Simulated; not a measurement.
Consider the redistribution: `C=N[SiH2]F` + `N=C1OB1Br` → `C=N[SiH2]Br` + `N=C1OB1F`.

Program: an electronic-structure code. Geometries: PBE0-D4/def2-TZVP. ΔE: electronic, gas phase. CBS: MP2 limit from def2 TZ/QZ plus the TZ coupled-cluster correction, frozen cores. DFT in def2-TZVPP. B3LYP here is the variant with VWN-RPA as its local correlation; programs differ in this. For Br outer-core shells are correlated without core-valence functions, which leaves a few kJ/mol of doubt a bond. Scalar relativity is left out up to krypton. Each species was taken in one conformer, which may not be the lowest.

Q: Is it downhill or uphill in electronic energy at CCSD(T)/CBS, and by how much? (Estimate.)

A: Computed: Nearly level: ΔE = -0.02 eV.

Q: What do these levels give: B97M-V, PBE0-D4, r2SCAN, B3LYP, MP2/def2-SVP, CCSD/CBS(def2)? (Best estimate.)

A: The calculation gave: B97M-V -0.07, PBE0-D4 -0.10, r2SCAN -0.05, B3LYP -0.04, MP2/def2-SVP -0.18, CCSD/CBS(def2) -0.03 eV.

Largest T1 diagnostic among the species: 0.016.

At CCSD(T), def2-SVP lies −0.16 eV from the extrapolated value and def2-TZVPP +0.02 eV. Leaving LDA and LC-ωPBE aside and taking each functional with its dispersion term where it has one, the values, not all of them listed here, spread over 0.08 eV, from HSE06-D4 to B2PLYP. In def2-TZVPP, CCSD(T) changes the Hartree–Fock value by +0.09 eV (the triples alone add +0.01 eV) and MP2 changes it by +0.11 eV.

Wall times of runs on species here (6 to 8 atoms): LC-wPBE/def2-TZVPP single point (4 runs), 1.8 to 3.2 s each; CCSD(T)/def2-SVP single point (4 runs), 1.8 to 7 s each; PBE0-D4/def2-TZVP relaxation (4 runs), 18 to 50 s each; PBE0-D4/def2-TZVP vibrational analysis (4 runs), 69 s to 2.1 min each. They ran on 2 to 4 threads of Arm Neoverse V1 or Arm Neoverse V2. The hosts were shared with other jobs. The program was a development build.
